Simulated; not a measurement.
Two isomers of C2H8Si2: A = `C1[SiH2]C[SiH2]1`, B = `CC1[SiH2][SiH2]1`.

Calculated with an electronic-structure code (gas phase, PBE0-D4/def2-TZVP geometries, no zero-point term in ΔE). CCSD(T)/CBS adds triple-zeta CCSD(T) − MP2 to the extrapolated MP2 energy (def2 sets, frozen cores). Functionals use def2-TZVPP. B3LYP here is the variant with VWN-RPA as its local correlation; programs differ in this.

A:

Z-matrix (Å, degrees):
```
Si
C 1 1.893
Si 1 2.600 2 46.6
C 1 1.893 2 91.4 3 14.5
H 1 1.488 2 111.9 3 -99.8
H 1 1.490 2 116.2 3 134.8
H 2 1.089 1 118.5 3 120.9
H 2 1.094 1 111.5 3 -111.8
H 3 1.490 1 139.7 2 79.9
H 3 1.488 1 111.7 2 -100.1
H 4 1.089 1 118.5 2 -135.4
H 4 1.094 1 111.5 2 97.3
```

B:

Z-matrix (Å, degrees):
```
C
C 1 1.517
H 1 1.093 2 111.4
H 1 1.094 2 111.5 3 119.7
H 1 1.094 2 111.5 3 -119.7
Si 2 1.903 1 121.9 3 44.1
Si 2 1.903 1 121.9 3 -44.1
H 2 1.093 1 113.1 3 -180.0
H 6 1.483 2 115.3 1 -8.2
H 6 1.483 2 117.4 1 128.9
H 7 1.483 2 117.4 1 -128.9
H 7 1.483 2 115.3 1 8.2
```

**Question.** Which isomer does CCSD(T)/CBS put lower? Give the gap. (Estimate.)

**Answer.** Computed: A, by 140.3 kJ/mol.

**Question.** Give E(B) − E(A) in kJ/mol with MP2/def2-TZVPP, PBE-D4, B2PLYP, ωB97M-V, PBE0-D4, CCSD/def2-TZVPP, B3LYP-D4. (Estimate.)

**Answer.** The calculation gave: MP2/def2-TZVPP 146.1, PBE-D4 122.3, B2PLYP 137.7, ωB97M-V 145.6, PBE0-D4 132.4, CCSD/def2-TZVPP 140.8, B3LYP-D4 133.8. None reverses the order clearly.

Largest T1 diagnostic: 0.012.

In def2-TZVPP, CCSD(T) changes the Hartree–Fock value by −12.6 kJ/mol (the triples alone add −2.9 kJ/mol) and MP2 changes it by −4.4 kJ/mol. From PBE to PBE0 (25 % exact exchange), in def2-TZVPP and without D4, E(B) − E(A) moves by +10.4 kJ/mol.

Wall-clock times of runs on species here (12 atoms): PBE-D4/def2-TZVPP single point (2 runs), 2.8 to 3.1 s each; PBE0-D4/def2-TZVPP single point (2 runs), 3.1 to 3.6 s each; B97M-V/def2-TZVPP single point, 9.5 s; wB97M-V/def2-TZVPP single point (2 runs), 11 to 15 s each; CCSD(T)/def2-TZVPP single point (2 runs), 77 s to 1.8 min each; PBE0-D4/def2-TZVP vibrational analysis, 2.3 min. They ran on 4 threads of AMD EPYC 7R43 (where recorded). Some hosts were shared with other jobs. The program was a development build.
